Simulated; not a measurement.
Results of a calculation; reference values are marked as such.
Isoelectronic series with 83 electrons, all held in the configuration [Hg] 6p3, which need not be the ground one along the series. Level of theory: Dirac Kohn-Sham, LDA (Slater exchange, Perdew-Wang correlation), spin-unpolarised, spherical densities, finite nucleus; open shells are shared between the two j in proportion to 2j + 1; Fermi nuclear charge, rms radius of each element as measured or else 0.836 A^(1/3) + 0.57 fm (a radial shooting solver on a logarithmic mesh with Libxc functionals). Total energies (hartree) and mean radii <r> (bohr):

| ion | E (hartree) | 6p3/2 | 6p1/2 | 6s1/2 |
|---|---|---|---|---|
| Bi | -21563.3645 | 3.183 | 2.736 | 2.171 |
| Rn3+ | -23597.3728 | 2.219 | 2.006 | 1.775 |
| Ac6+ | -25752.5099 | 1.825 | 1.665 | 1.526 |
| U9+ | -28032.2974 | 1.581 | 1.445 | 1.349 |
| Am12+ | -30443.6249 | 1.406 | 1.285 | 1.214 |
| Cf15+ | -32993.4992 | 1.273 | 1.160 | 1.106 |
| Md18+ | -35688.1785 | 1.166 | 1.058 | 1.016 |
| Rf21+ | -38537.1492 | 1.078 | 0.9737 | 0.9393 |
| Bh24+ | -41551.8003 | 1.004 | 0.9013 | 0.8733 |
| Ds27+ | -44742.7806 | 0.9397 | 0.8383 | 0.8155 |
| Lv33+ | -51721.2235 | 0.8348 | 0.7329 | 0.7178 |

Timing: 11 timed runs behind this took 0.19 to 0.21 s of wall time each (median 0.2 s), on one thread (processor not recorded).
